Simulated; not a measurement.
Reaction (atomization): `O[C]1([GaH2])C=N1` → 2 C• + Ga• + 4 H• + N• + O•

Calculated with an electronic-structure code (gas phase, PBE0-D4/def2-TZVP geometries, no zero-point term in ΔE). CCSD(T)/CBS adds triple-zeta CCSD(T) − MP2 to the extrapolated MP2 energy (def2 sets, frozen cores). This one scheme is used for every species, atoms too. For atomizations the MP2-based limit and the directly extrapolated one differ by several kJ/mol either way, and by 10 to 25 for some Ge, Se and Sn compounds, so smaller differences from it don't rank the levels. DFT in def2-TZVPP. No spin–orbit coupling; open shells (•) take unrestricted orbitals. Spin–orbit coupling would lower the free atoms: a little for C, O; clearly for Ga. For Ga outer-core shells are correlated without core-valence functions, so the limit isn't a true one: a few kJ/mol of doubt a bond, and 10 to 20 or more in all where bonds break to atoms. Scalar relativity is left out up to krypton. Each species was taken in one conformer, which may not be the lowest.

```
         level  ΔE (kJ/mol)  difference from CCSD(T)/CBS
        PBE-D4       3287.9                        130.1
        B97M-V       3169.2                         11.4
      BHLYP-D4       2984.8                       -173.0
  CAM-B3LYP-D4       3163.0                          5.2
        B2PLYP       3116.5                        -41.3
        r2SCAN       3163.3                          5.5
          PBE0       3159.1                          1.3
 HF/def2-TZVPP       2015.5                      -1142.3
MP2/def2-QZVPP       3217.9                         60.1
 MP2/CBS(def2)       3256.4                         98.6
   CCSD(T)/CBS       3157.8                            0
```

Largest T1 diagnostic among the species: 0.013.

At CCSD(T), def2-SVP lies −193.8 kJ/mol from the extrapolated value and def2-TZVPP −95.1 kJ/mol: correlation converges slowly with the basis, and small sets miss more of it in the bonded molecule than in its fragments. From PBE to PBE0 (25 % exact exchange), in def2-TZVPP and without D4, ΔE moves by −109.7 kJ/mol: exact exchange takes away binding that semilocal exchange gives to molecules.

Wall times of runs on species here (9 atoms): PBE-D4/def2-TZVPP single point, 2.3 s; BHLYP-D4/def2-TZVPP single point, 3.1 s; B3LYP-D4/def2-TZVPP single point, 4.2 s; B97M-V/def2-TZVPP single point, 9 s; PBE0-D4/def2-TZVP vibrational analysis, 2.2 min; CCSD(T)/def2-TZVPP single point, 2.3 min. They ran on 4 threads of Arm Neoverse V1. The hosts were shared, and the program was a development build.
